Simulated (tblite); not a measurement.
Parent: `[F:1][CH:2]([F:3])[Si@H:4]1[CH2:5][SiH2:6][SiH2:7]1` with F1–C2–Si4–C5 -58°, C2–Si4–C5–Si6 98°, Si4–C5–Si6–Si7 10°, C5–Si6–Si7–Si4 -8°, C2–Si4–Si7–Si6 -97°, C2H8F2Si3.

The geometries are computed with GFN2-xTB (gas phase). One conformer each, not checked by frequencies here.

| coordinate of the parent | value |
| --- | --- |
| F1–C2 | 1.369 Å |
| C2–F3 | 1.365 Å |
| C2–Si4 | 1.943 Å |
| Si4–C5 | 1.929 Å |
| C5–Si6 | 1.939 Å |
| Si6–Si7 | 2.357 Å |
| Si4–Si7 | 2.346 Å |
| F1–C2–F3 | 105.6° |
| F1–C2–Si4 | 109.5° |
| F3–C2–Si4 | 110.7° |
| C2–Si4–C5 | 105.0° |
| C2–Si4–Si7 | 107.3° |
| C5–Si4–Si7 | 88.5° |
| Si4–C5–Si6 | 102.5° |
| C5–Si6–Si7 | 88.0° |
| Si4–Si7–Si6 | 79.8° |

How does the shared frame change in `[H]/[N:1]=[CH:2]\[C:3]([F:4])([F:5])[Si@@H:6]1[CH2:7][SiH2:8][SiH2:9]1` with N1–C2–C3–F4 32°, C2–C3–Si6–C7 -70°, C3–Si6–C7–Si8 -94°, Si6–C7–Si8–Si9 -11°, C7–Si8–Si9–Si6 9°, C3–Si6–Si9–Si8 96°, C3H9F2NSi3? Atoms pair as F1 = F5, C2 = C3, F3 = F4, Si4 = Si6, C5 = C7, Si6 = Si8, Si7 = Si9 (parent first).

| parent | relative | value in the relative | change |
| --- | --- | --- | --- |
| F1–C2 | F5–C3 | 1.376 Å | +0.007 |
| C2–F3 | C3–F4 | 1.375 Å | +0.010 |
| C2–Si4 | C3–Si6 | 1.965 Å | +0.022 |
| Si4–C5 | Si6–C7 | 1.925 Å | -0.004 |
| C5–Si6 | C7–Si8 | 1.940 Å | +0.001 |
| Si6–Si7 | Si8–Si9 | 2.360 Å | +0.003 |
| Si4–Si7 | Si6–Si9 | 2.348 Å | +0.002 |
| F1–C2–F3 | F5–C3–F4 | 105.1° | -0.5 |
| F1–C2–Si4 | F5–C3–Si6 | 107.5° | -2.0 |
| F3–C2–Si4 | F4–C3–Si6 | 108.3° | -2.4 |
| C2–Si4–C5 | C3–Si6–C7 | 105.1° | +0.1 |
| C2–Si4–Si7 | C3–Si6–Si9 | 105.1° | -2.2 |
| C5–Si4–Si7 | C7–Si6–Si9 | 88.6° | +0.1 |
| Si4–C5–Si6 | Si6–C7–Si8 | 102.3° | -0.2 |
| C5–Si6–Si7 | C7–Si8–Si9 | 87.9° | -0.1 |
| Si4–Si7–Si6 | Si6–Si9–Si8 | 79.5° | -0.3 |

Of the parent's bonds, C2–Si4 changes most (+0.022 Å). Bonds of the relative outside the shared frame: N1=C2 1.255, C2–C3 1.483 Å. Point group C1 → C1.

How does the shared frame change in `[O:1]=[CH:2][C:3]([F:4])([F:5])[Si@@H:6]1[CH2:7][SiH2:8][SiH2:9]1` with O1–C2–C3–F4 -160°, C2–C3–Si6–C7 -61°, C3–Si6–C7–Si8 -94°, Si6–C7–Si8–Si9 -10°, C7–Si8–Si9–Si6 8°, C3–Si6–Si9–Si8 97°, C3H8F2OSi3? Atoms pair as F1 = F5, C2 = C3, F3 = F4, Si4 = Si6, C5 = C7, Si6 = Si8, Si7 = Si9 (parent first).

| parent | relative | value in the relative | change |
| --- | --- | --- | --- |
| F1–C2 | F5–C3 | 1.368 Å | -0.001 |
| C2–F3 | C3–F4 | 1.369 Å | +0.004 |
| C2–Si4 | C3–Si6 | 1.983 Å | +0.040 |
| Si4–C5 | Si6–C7 | 1.921 Å | -0.008 |
| C5–Si6 | C7–Si8 | 1.939 Å | 0.000 |
| Si6–Si7 | Si8–Si9 | 2.368 Å | +0.011 |
| Si4–Si7 | Si6–Si9 | 2.352 Å | +0.006 |
| F1–C2–F3 | F5–C3–F4 | 105.8° | +0.2 |
| F1–C2–Si4 | F5–C3–Si6 | 106.8° | -2.7 |
| F3–C2–Si4 | F4–C3–Si6 | 109.0° | -1.7 |
| C2–Si4–C5 | C3–Si6–C7 | 104.3° | -0.7 |
| C2–Si4–Si7 | C3–Si6–Si9 | 103.5° | -3.8 |
| C5–Si4–Si7 | C7–Si6–Si9 | 88.9° | +0.4 |
| Si4–C5–Si6 | Si6–C7–Si8 | 102.5° | 0.0 |
| C5–Si6–Si7 | C7–Si8–Si9 | 88.0° | 0.0 |
| Si4–Si7–Si6 | Si6–Si9–Si8 | 79.3° | -0.5 |

Of the parent's bonds, C2–Si4 changes most (+0.040 Å). Bonds of the relative outside the shared frame: O1=C2 1.205, C2–C3 1.469 Å. Point group C1 → C1.

Time and hardware: 3 timed runs behind this (GFN2-xTB geometry optimisation; inputs of 15 to 18 atoms) needed 1.1 to 3.5 s of wall time each, on one thread of Arm Neoverse N1. The hosts were shared with other jobs.
